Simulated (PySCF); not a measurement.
C₂H₉ClSi₃, SMILES ClC(=C)[SiH2][SiH2][SiH3]. Atoms are numbered in the order given.

```xyz
15

C      2.9491    -0.4696     0.0577
C      1.7556     0.1254     0.1423
Cl     1.1847     1.1437    -1.1886
Si     0.5167    -0.0222     1.5584
Si    -1.4516    -1.0318     0.7611
Si    -2.3127     0.0639    -1.1362
H      3.3006    -1.0975     0.8813
H      3.6015    -0.3522    -0.8124
H      1.1562    -0.8277     2.6406
H      0.2093     1.3442     2.0712
H     -1.1620    -2.4610     0.4305
H     -2.4698    -1.0073     1.8570
H     -2.3132     1.5397    -0.9238
H     -1.5052    -0.2703    -2.3419
H     -3.7203    -0.3845    -1.3624
```
Charge 0, spin multiplicity 1.

The structure is a stationary point at B3LYP-D3(BJ)/def2-SVP. This is a generated structure with no PubChem entry under its InChIKey; it may be hypothetical. One conformer was computed; it need not be the lowest.

Calculation: PySCF with PBE/def2-TZVP.

ESP charges are fitted to the potential on shells at 1.4 to 2.0 van der Waals radii. Atomic charges (e):

```
atom  meta-Löwdin    IAO  ESP fit
----  -----------  -----  -------
C1          -0.25  -0.31    -0.41
C2          -0.18  -0.25      [?]
Cl3         -0.06  -0.03    -0.08
Si4          0.35   0.45      [?]
Si5          0.08   0.12      [?]
Si6          0.19   0.27      [?]
H7           0.14   0.17     0.19
H8           0.14   0.17     0.19
H9          -0.07  -0.09    -0.03
H10         -0.06  -0.09    -0.03
H11         -0.05  -0.07      [?]
H12         -0.05  -0.07      [?]
H13         -0.06  -0.08    -0.02
H14         -0.05  -0.08    -0.02
H15         -0.06  -0.09    -0.04
```

**Question.** Some entries are withheld; supply them. (The exact figures need the calculation; the answer reports its results.)

**Answer.** 
- C2, ESP fit: 0.04
- Si4, ESP fit: 0.13
- Si5, ESP fit: 0.03
- Si6, ESP fit: 0.08
- H11, ESP fit: -0.02
- H12, ESP fit: -0.02

Computed Mayer and Wiberg (Löwdin basis) orders of the bonds:
```tsv
bond	Mayer	Wiberg
C1–C2	1.85	2.16
C2–Cl3	1.01	1.61
C2–Si4	0.96	1.11
Si4–Si5	0.95	1.11
Si5–Si6	0.96	1.18
C1–H7	0.94	0.87
C1–H8	0.93	0.88
Si4–H9	0.92	0.90
Si4–H10	0.92	0.91
Si5–H11	0.92	0.92
Si5–H12	0.92	0.92
Si6–H13	0.94	0.96
Si6–H14	0.93	0.96
Si6–H15	0.93	0.95
```
